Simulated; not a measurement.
A structure relaxed at PBE-D4/def2-SVP, charge 0, singlet:

```tsv
atom	x (Å)	y (Å)	z (Å)
Ga1	-0.754	-0.611	-0.213
O2	1.366	0.012	-0.194
C3	1.975	0.488	1.029
C4	2.319	1.978	0.796
C5	1.915	2.238	-0.675
C6	1.861	0.833	-1.270
H7	2.883	-0.121	1.231
H8	1.247	0.312	1.844
H9	1.769	2.641	1.490
H10	3.401	2.155	0.956
H11	0.910	2.702	-0.727
H12	2.626	2.898	-1.208
H13	1.167	0.712	-2.123
H14	2.870	0.467	-1.571
C15	-1.607	1.214	-0.125
C16	-3.141	1.142	-0.088
H17	-1.283	1.816	-1.004
H18	-1.232	1.754	0.773
H19	-3.624	2.143	-0.039
H20	-3.553	0.635	-0.986
H21	-3.507	0.570	0.792
C22	-0.735	-1.717	1.471
C23	-1.204	-1.002	2.744
H24	0.287	-2.135	1.608
H25	-1.376	-2.607	1.278
H26	-1.186	-1.653	3.646
H27	-0.580	-0.112	2.985
H28	-2.243	-0.621	2.644
C29	-0.681	-1.579	-1.972
C30	0.368	-2.696	-2.031
H31	-0.535	-0.856	-2.806
H32	-1.698	-2.001	-2.141
H33	0.366	-3.248	-2.997
H34	1.398	-2.303	-1.887
H35	0.210	-3.448	-1.230
```

Task: Give its formula, name or SMILES.

Result: Ga(THF)Et3 (C₁₀H₂₃GaO).

Task: Summarise the bond lengths by kind (pairs closer than 1.2 times the sum of covalent radii, bridged metal pairs left out).

Result: 6 × C–C 1.53 to 1.55 Å; 3 × C–Ga 2.01 to 2.02 Å; 2 × C–O 1.44 to 1.45 Å; 1 × Ga–O 2.21 Å; 23 × C–H 1.11 Å.

Cost: the PBE-D4/def2-SVP relaxation behind this (35 atoms in its input) took 41 s (wall time) on 4 threads of Arm Neoverse V1. Launch command: `dft run in.yaml --threads 4 --pin off --events-out ev --progress --plain --max-ram 6963MiB`. The host was shared, and the program was a development build.
